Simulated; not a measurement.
The numbers below are computed, except where a source is named.
Species: Pa XXX. Configuration: [Kr] 4d10 4f14 5s2. Code: a radial shooting solver on a logarithmic mesh with Libxc functionals. Model: Dirac Kohn-Sham, PBE, spin-unpolarised, spherical densities, finite nucleus; Fermi nuclear charge, rms radius 5.6995 fm.

X-ray form factor f0, the Fourier transform of the density (f0(0) = 62):

sin(theta)/lambda (1/angstrom)  f0 (electrons)
0.05                                    61.893
0.1                                     61.573
0.15                                    61.047
0.2                                     60.322
0.25                                    59.411
0.3                                     58.330
0.4                                     55.723
0.5                                     52.655
0.6                                     49.288
0.8                                     42.263
1                                       35.625
1.25                                    28.681
1.5                                     23.480
2                                       17.304

Timing: the calculation behind this needed 0.13 s of wall time on one thread (processor not recorded).
